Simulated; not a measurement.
Molecule: C3H11GaO (charge 0, singlet). SMILES: O.[CH3][Ga]([CH3])[CH3]
Geometry from a B3LYP-D3(BJ)/def2-TZVP optimisation:
```xyz
16

Ga     0.0481     0.0665    -0.2484
C     -0.1561     2.0469    -0.2810
C      1.8828    -0.7306    -0.1507
C     -1.4570    -1.0871    -0.8926
H      0.0267     2.4308    -1.2882
H      0.5548     2.5321     0.3903
H     -1.1644     2.3485     0.0085
H      2.3727    -0.6674    -1.1260
H      1.8608    -1.7875     0.1273
H      2.5207    -0.1968     0.5585
H     -1.4951    -1.0802    -1.9851
H     -1.3412    -2.1293    -0.5839
H     -2.4264    -0.7249    -0.5404
O     -0.4035    -0.3091     1.9652
H     -1.1457    -0.9244     2.0145
H      0.3569    -0.7640     2.3483
```

Property: vertical triplet-singlet gap (E(triplet) - E(singlet); each state is the SCF solution reached for its spin), in eV. Cores are frozen in the correlated levels unless marked. Open shells are spin-unrestricted. Spin-orbit coupling is left out. Frozen are the shells of the preceding noble gas and the d and f shells that filled before the atom's block. No relativistic terms. CBS marks a two-point X^-3 extrapolation of the correlation energy; Hartree-Fock from the larger set. The bracket is a focal-point correction in the basis named.

| level | program | vertical triplet-singlet gap (eV) |
|---|---|---|
| PBE/def2-TZVPD | unnamed code | 5.11 |
| PBE0/def2-TZVPD | unnamed code | 5.56 |
| RI-MP2/aug-cc-pVQZ | unnamed code | 6.14 |
| CCSD/aug-cc-pVDZ | unnamed code | 5.84 |
| CCSD/aug-cc-pVTZ | unnamed code | 5.91 |
| CCSD(T)/aug-cc-pVDZ | unnamed code | 5.78 |
| RI-MP2/CBS(aug-cc-pVTZ,aug-cc-pVQZ)+[CCSD(T)-MP2]/aug-cc-pVTZ | unnamed code | 5.93 |
